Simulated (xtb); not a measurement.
The multiplicity was assumed; other spin states weren't computed.

Species: Zn4O(CF3CO2)6 (charge 0, multiplicity 1).

Calculation: GFN2-xTB in xtb 6.7.1.

```
xtb start.xyz --ohess tight --gfn 2 --chrg 0 --uhf 0 --iterations 400

# start.xyz
47

O      0.001600    -0.002700    -0.000700
Zn     1.081900     1.080500     1.084200
Zn     1.087300    -1.083700    -1.082500
Zn    -1.079900     1.080500    -1.083600
Zn    -1.081300    -1.086900     1.080000
O      2.908600     0.784300     0.793500
O      2.910600    -0.792500    -0.781300
C      3.454600    -0.009500     0.012100
C      5.025200    -0.001100     0.013000
F      5.469200     0.989500    -0.761500
F      5.516000    -1.141600    -0.454400
F      5.502400     0.187500     1.237600
O      0.781700     2.905500     0.796300
O     -0.795400     2.906700    -0.778900
C     -0.012100     3.450800     0.014600
C     -0.010900     5.021600     0.007200
F      0.763400     5.465100    -0.983800
F      0.457700     5.511400     1.147400
F     -1.235200     5.500400    -0.180700
O      0.789300     0.778500     2.908900
O     -0.783200    -0.800800     2.906200
C      0.005700    -0.015200     3.452400
C      0.003900    -0.002600     5.022900
F     -0.650200     1.071900     5.464500
F      1.243500     0.044800     5.499100
F     -0.590900    -1.079900     5.517500
O      0.789400    -0.791500    -2.908900
O     -0.783100     0.787300    -2.911400
C     -0.000500    -0.007200    -3.455300
C     -0.003100     0.001100    -5.026000
F      0.647100     1.075400    -5.473200
F     -1.244500     0.044000    -5.498200
F      0.592200    -1.076700    -5.519000
O      0.788700    -2.909900    -0.793700
O     -0.793000    -2.913000     0.776500
C     -0.006800    -3.456100    -0.014700
C     -0.003600    -5.026600    -0.006900
F      0.775500    -5.468300     0.981300
F      0.461300    -5.516400    -1.148800
F     -1.226300    -5.507300     0.185600
O     -2.905000     0.777000    -0.798400
O     -2.906100    -0.792900     0.783600
C     -3.450300    -0.012600    -0.012400
C     -5.020800    -0.002300    -0.008400
F     -5.460400     0.986900     0.770900
F     -5.511200    -1.143400     0.458100
F     -5.502800     0.190200    -1.230400
```

Output:

```
[...]
eigval :       98.53    98.63    98.80   116.22   117.01   117.74
eigval :      119.89   120.08   120.42   120.73   141.68   141.85
eigval :      142.17   151.65   152.44   153.72   155.46   156.56
eigval :      186.87   188.39   189.68   194.56   210.05   210.24
eigval :      230.08   230.78   231.06   248.01   248.54   249.20
eigval :      266.84   267.76   268.14   268.89   269.03   269.33
eigval :      395.18   395.64   395.99   418.86   418.94   418.97
eigval :      421.67   424.02   424.24   424.37   430.05   430.16
eigval :      430.34   431.24   431.28   455.59   455.69   455.75
eigval :      458.54   458.80   459.04   560.85   560.91   560.97
eigval :      563.63   563.66   563.67   654.84   654.85   656.15
eigval :      656.16   656.16   662.77   716.58   716.62   716.69
eigval :      722.39   722.43   722.44   805.01   805.07   809.57
eigval :      809.69   809.72   823.33  1085.29  1085.61  1086.50
eigval :     1088.63  1090.00  1093.55  1106.80  1108.23  1109.86
eigval :     1110.47  1111.92  1120.05  1131.74  1131.92  1132.01
eigval :     1135.37  1135.96  1136.24  1375.94  1376.10  1376.13
eigval :     1376.53  1376.61  1378.26  1642.48  1642.60  1642.68
eigval :     1710.13  1710.24  1710.28
 reduced masses (amu)
   1: 25.54   2: 27.39   3: 27.13   4: 25.71   5: 21.26   6: 23.30   7: 19.56   8: 19.50
   9: 19.52  10: 19.41  11: 19.46  12: 19.16  13: 19.47  14: 19.10  15: 19.08  16: 20.58
  17: 20.54  18: 20.65  19: 23.47  20: 23.76  21: 23.57  22: 29.53  23: 31.07  24: 19.43
  25: 21.38  26: 17.07  27: 16.02  28: 19.19  29: 19.13  30: 19.04  31: 25.97  32: 26.35
  33: 26.58  34: 21.57  35: 21.24  36: 20.84  37: 29.51  38: 26.38  39: 29.97  40: 30.24
  41: 40.00  42: 39.98  43: 40.72  44: 19.72  45: 18.11  46: 36.10  47: 34.14  48: 35.98
  49: 38.73  50: 39.21  51: 39.61  52: 53.82  53: 44.69  54: 44.94  55: 18.08  56: 18.14
  57: 18.34  58: 18.41  59: 18.52  60: 18.59  61: 23.86  62: 24.11  63: 24.31  64: 23.12
  65: 23.06  66: 23.11  67: 21.40  68: 21.40  69: 21.41  70: 17.74  71: 17.73  72: 17.72
  73: 17.62  74: 18.49  75: 18.49  76: 18.50  77: 18.56  78: 18.58  79: 18.56  80: 18.64
  81: 18.63  82: 18.05  83: 18.06  84: 18.06  85: 18.14  86: 18.17  87: 18.19  88: 17.06
  89: 17.07  90: 17.07  91: 17.17  92: 17.17  93: 17.17  94: 16.68  95: 16.68  96: 16.73
  97: 16.73  98: 16.73  99: 16.99 100: 13.33 101: 13.33 102: 13.33 103: 13.30 104: 13.30
 105: 13.30 106: 15.51 107: 15.51 108: 15.46 109: 15.46 110: 15.46 111: 15.30 112: 13.94
 113: 13.94 114: 13.94 115: 13.95 116: 13.95 117: 13.91 118: 13.99 119: 14.00 120: 14.01
 121: 13.98 122: 13.99 123: 13.97 124: 13.72 125: 13.72 126: 13.72 127: 13.71 128: 13.72
 129: 13.72 130: 14.06 131: 14.06 132: 14.06 133: 14.07 134: 14.07 135: 14.06 136: 13.24
Molecule has no symmetry elements
It seems to be the C1 point group
 137: 13.24 138: 13.24 139: 13.27 140: 13.27 141: 13.27
 IR intensities (km·mol⁻¹)
   1:  0.00   2:  0.00   3:  0.00   4:  0.01   5:  0.00   6:  0.00   7:  0.01   8:  0.00
   9:  0.01  10:  0.01  11:  0.01  12:  0.02  13:  0.04  14:  0.04  15:  0.03  16:  0.51
  17:  0.48  18:  0.55  19:  0.49  20:  0.51  21:  0.50  22:  0.00  23:  0.00  24:  0.02
  25:  0.00  26:  0.01  27:  0.01  28:  0.00  29:  0.00  30:  0.00  31:  0.99  32:  0.87
  33:  0.77  34:  3.79  35:  3.81  36:  4.24  37:  0.26  38:  0.57  39:  0.13  40:  0.35
  41:  0.02  42:  0.07  43:  0.30  44:  0.01  45:  0.02  46:  0.13  47:  0.01  48:  0.14
  49: 46.75  50: 48.53  51: 49.31  52:  0.28  53:  0.02  54:  0.16  55:  0.01  56:  0.02
  57:  0.04  58: 51.16  59: 49.20  60: 48.51  61:  2.35  62:  3.71  63:  4.06  64:  0.28
  65:  0.10  66:  0.19  67:125.04  68:125.88  69:126.58  70: 19.37  71: 19.08  72: 18.52
  73:  0.01  74:  0.00  75:  0.02  76:  0.00  77:  2.48  78:  3.12  79:  2.32  80:  0.10
  81:  0.05  82:  0.01  83:  0.01  84:  0.02  85: 66.28  86: 70.63  87: 76.44  88:  7.24
  89:  6.65  90:  6.63  91:  0.01  92:  0.01  93:  0.01  94:  0.13  95:  0.18  96:201.47
  97:192.57  98:192.10  99:  0.10 100:  0.20 101:  0.02 102:  0.25 103: 69.02 104: 62.61
 105: 59.71 106:  0.07 107:  0.31 108: 78.02 109: 73.30 110: 67.34 111:  0.29 112:174.48
 113:  8.60 114: 52.23 115:279.68 116:490.54 117:554.54 118: 80.45 119:238.51 120:374.53
 121:347.17 122:715.87 123: 69.04 124:  6.13 125:  3.85 126: 14.65 127:346.99 128:477.02
 129:550.74 130:165.65 131:175.32 132:181.42 133:  9.73 134:  4.23 135:  2.54 136:  0.01
 137:  0.03 138:  0.00 139:****** 140:****** 141:******
 Raman intensities (Ä⁴*amu⁻¹)
   1:  0.00   2:  0.00   3:  0.00   4:  0.00   5:  0.00   6:  0.00   7:  0.00   8:  0.00
   9:  0.00  10:  0.00  11:  0.00  12:  0.00  13:  0.00  14:  0.00  15:  0.00  16:  0.00
  17:  0.00  18:  0.00  19:  0.00  20:  0.00  21:  0.00  22:  0.00  23:  0.00  24:  0.00
  25:  0.00  26:  0.00  27:  0.00  28:  0.00  29:  0.00  30:  0.00  31:  0.00  32:  0.00
  33:  0.00  34:  0.00  35:  0.00  36:  0.00  37:  0.00  38:  0.00  39:  0.00  40:  0.00
  41:  0.00  42:  0.00  43:  0.00  44:  0.00  45:  0.00  46:  0.00  47:  0.00  48:  0.00
  49:  0.00  50:  0.00  51:  0.00  52:  0.00  53:  0.00  54:  0.00  55:  0.00  56:  0.00
  57:  0.00  58:  0.00  59:  0.00  60:  0.00  61:  0.00  62:  0.00  63:  0.00  64:  0.00
  65:  0.00  66:  0.00  67:  0.00  68:  0.00  69:  0.00  70:  0.00  71:  0.00  72:  0.00
  73:  0.00  74:  0.00  75:  0.00  76:  0.00  77:  0.00  78:  0.00  79:  0.00  80:  0.00
  81:  0.00  82:  0.00  83:  0.00  84:  0.00  85:  0.00  86:  0.00  87:  0.00  88:  0.00
  89:  0.00  90:  0.00  91:  0.00  92:  0.00  93:  0.00  94:  0.00  95:  0.00  96:  0.00
  97:  0.00  98:  0.00  99:  0.00 100:  0.00 101:  0.00 102:  0.00 103:  0.00 104:  0.00
 105:  0.00 106:  0.00 107:  0.00 108:  0.00 109:  0.00 110:  0.00 111:  0.00 112:  0.00
 113:  0.00 114:  0.00 115:  0.00 116:  0.00 117:  0.00 118:  0.00 119:  0.00 120:  0.00
 121:  0.00 122:  0.00 123:  0.00 124:  0.00 125:  0.00 126:  0.00 127:  0.00 128:  0.00
 129:  0.00 130:  0.00 131:  0.00 132:  0.00 133:  0.00 134:  0.00 135:  0.00 136:  0.00
 137:  0.00 138:  0.00 139:  0.00 140:  0.00 141:  0.00
 output can be read by thermo (or use thermo option).
 writing <g98.out> molden fake output.
 recommended (thermochemical) frequency scaling factor: 1.0
           -------------------------------------------------
          |             Thermodynamic Functions             |
           -------------------------------------------------

c1  symmetry found (for desy threshold:  0.10E+00) used in thermo

          ...................................................
          :                      SETUP                      :
          :.................................................:
          :  # frequencies                         135      :
          :  # imaginary freq.                       0      :
          :  linear?                             false      :
          :  only rotor calc.                    false      :
          :  symmetry                               c1      :
          :  rotational number                       1      :
          :  scaling factor                  1.0000000      :
          :  rotor cutoff                   50.0000000 cm⁻¹ :
          :  imag. cutoff                  -20.0000000 cm⁻¹ :
          :.................................................:

    mode    ω/cm⁻¹     T·S(HO)/kcal·mol⁻¹    T·S(FR)/kcal·mol⁻¹   T·S(vib)
   ------------------------------------------------------------------------
       1      7.99    -2.52121 (  0.07%)    -1.59964 ( 99.93%)    -1.60025
       2      8.09    -2.51383 (  0.07%)    -1.59596 ( 99.93%)    -1.59658
       3      8.35    -2.49503 (  0.08%)    -1.58656 ( 99.92%)    -1.58726
       4      9.18    -2.43886 (  0.11%)    -1.55847 ( 99.89%)    -1.55947
       5      9.28    -2.43256 (  0.12%)    -1.55532 ( 99.88%)    -1.55636
       6      9.80    -2.40057 (  0.15%)    -1.53933 ( 99.85%)    -1.54060
       7      9.97    -2.39014 (  0.16%)    -1.53411 ( 99.84%)    -1.53546
       8     11.01    -2.33156 (  0.23%)    -1.50482 ( 99.77%)    -1.50676
       9     12.01    -2.28018 (  0.33%)    -1.47913 ( 99.67%)    -1.48178
      10     15.71    -2.12104 (  0.96%)    -1.39954 ( 99.04%)    -1.40650
      11     15.72    -2.12067 (  0.97%)    -1.39935 ( 99.03%)    -1.40633
      12     15.89    -2.11418 (  1.01%)    -1.39610 ( 98.99%)    -1.40336
      13     49.27    -1.44495 ( 48.53%)    -1.06089 ( 51.47%)    -1.24729
      14     49.29    -1.44470 ( 48.58%)    -1.06076 ( 51.42%)    -1.24726
      15     49.31    -1.44445 ( 48.62%)    -1.06063 ( 51.38%)    -1.24724
      16     51.71    -1.41650 ( 53.35%)    -1.04659 ( 46.65%)    -1.24395
      17     52.14    -1.41154 ( 54.19%)    -1.04410 ( 45.81%)    -1.24322
      18     52.75    -1.40478 ( 55.33%)    -1.04070 ( 44.67%)    -1.24214
      19     53.68    -1.39441 ( 57.06%)    -1.03549 ( 42.94%)    -1.24029
      20     53.83    -1.39275 ( 57.34%)    -1.03465 ( 42.66%)    -1.23997
      21     59.63    -1.33253 ( 66.92%)    -1.00435 ( 33.08%)    -1.22398
      22     84.51    -1.12800 ( 89.08%)    -0.90107 ( 10.92%)    -1.10323
      23     84.69    -1.12676 ( 89.17%)    -0.90044 ( 10.83%)    -1.10224
      24     85.28    -1.12267 ( 89.43%)    -0.89837 ( 10.57%)    -1.09897
      25     98.53    -1.03849 ( 93.78%)    -0.85558 (  6.22%)    -1.02712
      26     98.63    -1.03794 ( 93.80%)    -0.85530 (  6.20%)    -1.02662
      27     98.80    -1.03691 ( 93.85%)    -0.85478 (  6.15%)    -1.02570
      28    116.22    -0.94282 ( 96.69%)    -0.80667 (  3.31%)    -0.93831
      29    117.01    -0.93895 ( 96.77%)    -0.80468 (  3.23%)    -0.93461
      30    117.74    -0.93535 ( 96.85%)    -0.80284 (  3.15%)    -0.93118
      31    119.89    -0.92490 ( 97.06%)    -0.79746 (  2.94%)    -0.92115
      32    120.08    -0.92397 ( 97.08%)    -0.79699 (  2.92%)    -0.92027
      33    120.42    -0.92234 ( 97.11%)    -0.79615 (  2.89%)    -0.91870
      34    120.73    -0.92089 ( 97.14%)    -0.79540 (  2.86%)    -0.91730
      35    141.68    -0.82917 ( 98.47%)    -0.74800 (  1.53%)    -0.82793
      36    141.85    -0.82850 ( 98.48%)    -0.74765 (  1.52%)    -0.82727
      37    142.17    -0.82722 ( 98.49%)    -0.74698 (  1.51%)    -0.82601
      38    151.65    -0.79050 ( 98.83%)    -0.72784 (  1.17%)    -0.78977
      39    152.44    -0.78756 ( 98.86%)    -0.72630 (  1.14%)    -0.78686
      40    153.72    -0.78283 ( 98.89%)    -0.72383 (  1.11%)    -0.78218
      41    155.46    -0.77647 ( 98.94%)    -0.72050 (  1.06%)    -0.77587
      42    156.56    -0.77250 ( 98.97%)    -0.71842 (  1.03%)    -0.77194
      43    186.87    -0.67340 ( 99.49%)    -0.66598 (  0.51%)    -0.67337
      44    188.39    -0.66894 ( 99.51%)    -0.66359 (  0.49%)    -0.66891
      45    189.68    -0.66515 ( 99.52%)    -0.66156 (  0.48%)    -0.66513
      46    194.56    -0.65114 ( 99.57%)    -0.65404 (  0.43%)    -0.65115
      47    210.05    -0.60920 ( 99.68%)    -0.63135 (  0.32%)    -0.60927
      48    210.24    -0.60870 ( 99.68%)    -0.63108 (  0.32%)    -0.60877
      49    230.08    -0.56001 ( 99.78%)    -0.60436 (  0.22%)    -0.56011
      50    230.78    -0.55839 ( 99.78%)    -0.60346 (  0.22%)    -0.55849
      51    231.06    -0.55774 ( 99.78%)    -0.60310 (  0.22%)    -0.55784
      52    248.01    -0.52017 ( 99.84%)    -0.58213 (  0.16%)    -0.52028
      53    248.54    -0.51904 ( 99.84%)    -0.58150 (  0.16%)    -0.51915
      54    249.20    -0.51766 ( 99.84%)    -0.58072 (  0.16%)    -0.51777
      55    266.84    -0.48199 ( 99.88%)    -0.56046 (  0.12%)    -0.48209
      56    267.76    -0.48021 ( 99.88%)    -0.55944 (  0.12%)    -0.48031
      57    268.14    -0.47947 ( 99.88%)    -0.55901 (  0.12%)    -0.47957
      58    268.89    -0.47802 ( 99.88%)    -0.55818 (  0.12%)    -0.47812
      59    269.03    -0.47776 ( 99.88%)    -0.55803 (  0.12%)    -0.47785
      60    269.33    -0.47718 ( 99.88%)    -0.55770 (  0.12%)    -0.47728
   ------------------------------------------------------------------------

   temp. (K)  partition function   enthalpy   heat capacity  entropy
                                   cal/mol     cal/K/mol   cal/K/mol   J/K/mol
 298.15  VIB  0.562E+34            32376.991    153.544    224.019
         ROT  0.866E+08              888.752      2.981     39.302
         INT  0.487E+42            33265.743    156.525    263.322
         TR   0.286E+29             1481.254      4.968     46.425
         TOT                       34746.9970   161.4928   309.7467  1295.9801

       T/K    H(0)-H(T)+PV         H(T)/Eh          T*S/Eh         G(T)/Eh
   ------------------------------------------------------------------------
    298.15    0.553729E-01    0.217708E+00    0.147171E+00    0.705372E-01
   ------------------------------------------------------------------------

         :::::::::::::::::::::::::::::::::::::::::::::::::::::
         ::                  THERMODYNAMIC                  ::
         :::::::::::::::::::::::::::::::::::::::::::::::::::::
         :: total free energy        -166.308629061149 Eh   ::
         ::.................................................::
         :: total energy             -166.379166252031 Eh   ::
         :: zero point energy           0.162334962669 Eh   ::
         :: G(RRHO) w/o ZPVE           -0.091797771787 Eh   ::
         :: G(RRHO) contrib.            0.070537190882 Eh   ::
         :::::::::::::::::::::::::::::::::::::::::::::::::::::

optimized geometry written to: xtbopt.xyz

           -------------------------------------------------
          | TOTAL ENERGY             -166.379166252031 Eh   |
          | TOTAL ENTHALPY           -166.161458424957 Eh   |
          | TOTAL FREE ENERGY        -166.308629061149 Eh   |
          | GRADIENT NORM               0.000303539775 Eh/α |
          | HOMO-LUMO GAP               4.424327883238 eV   |
           -------------------------------------------------

------------------------------------------------------------------------
```

Cost: about 20 core-seconds (a rough figure).
